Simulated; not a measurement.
Problem. Neutral curium, 96 electrons, occupied as [Rn] 5f7 6d1 7s2. Calculated with a radial shooting solver on a logarithmic mesh with Libxc functionals: scalar-relativistic Kohn-Sham, LDA (Slater exchange, VWN5 correlation), spin-polarised, spherical densities, finite nucleus; open shells are filled with parallel spins first (spin-orbit coupling, left out, can overturn this in heavy ions); Fermi nuclear charge, rms radius 5.8153 fm. Some entries of the table are withheld. Estimate them.

orbital,occ.,eigenvalue (Ry),<r^2> (bohr^2),<1/r> (bohr^-1)
1s down,1,-9452.532,0.0002320,132.5
1s up,1,-9452.532,0.0002320,132.5
2s up,1,-1797.237,0.003445,31.27
2s down,1,-1797.232,0.003445,31.27
2p up,3,-1471.513,0.003150,25.51
2p down,3,-1471.509,0.003150,25.51
3s up,1,-460.1968,0.02208,11.48
3s down,1,-460.1374,0.02207,11.48
3p up,3,-370.6650,0.02406,9.875
3p down,3,-370.6033,0.02406,9.876
3d up,5,-297.6736,0.02010,9.117
3d down,5,-297.6232,0.02010,9.117
4s up,1,-120.2789,0.1009,5.028
4s down,1,-120.2343,0.1009,5.028
4p up,3,-91.06298,0.1191,4.374
4p down,3,-91.02157,0.1191,4.374
4d up,5,-63.33369,0.1293,3.950
4d down,5,-63.28809,0.1292,3.951
4f up,7,-34.57577,0.1251,3.613
4f down,7,-34.51248,0.1249,3.613
5s up,1,-27.50155,0.4209,2.303
5s down,1,-27.30532,0.4190,2.311
5p up,3,-18.25504,0.5389,1.974
5p down,3,-18.01067,0.5361,1.981
5d up,5,-8.98497,0.7366,1.650
5d down,5,-8.69942,0.7331,1.656
6s up,1,-4.21700,2.007,0.9890
6s down,1,-3.94257,2.044,0.9790
6p up,3,-1.99235,(1),(2)
6p down,3,-1.77902,(3),(4)
5f up,7,(5),1.825,1.097
7s up,1,-0.36423,15.75,0.3356
5f down,0,(6),2.041,1.072
7s down,1,-0.30929,17.59,0.3173
6d up,1,-0.19197,11.13,0.4308
6d down,0,-0.10525,15.35,0.3790

Solution. 
(1) 6p up <r^2> (bohr^2): 3.152
(2) 6p up <1/r> (bohr^-1): 0.7751
(3) 6p down <r^2> (bohr^2): 3.284
(4) 6p down <1/r> (bohr^-1): 0.7585
(5) 5f up eigenvalue (Ry): -0.60459
(6) 5f down eigenvalue (Ry): -0.32231

Time and hardware: the calculation behind this needed 0.33 s (wall time) on one thread (processor not recorded).
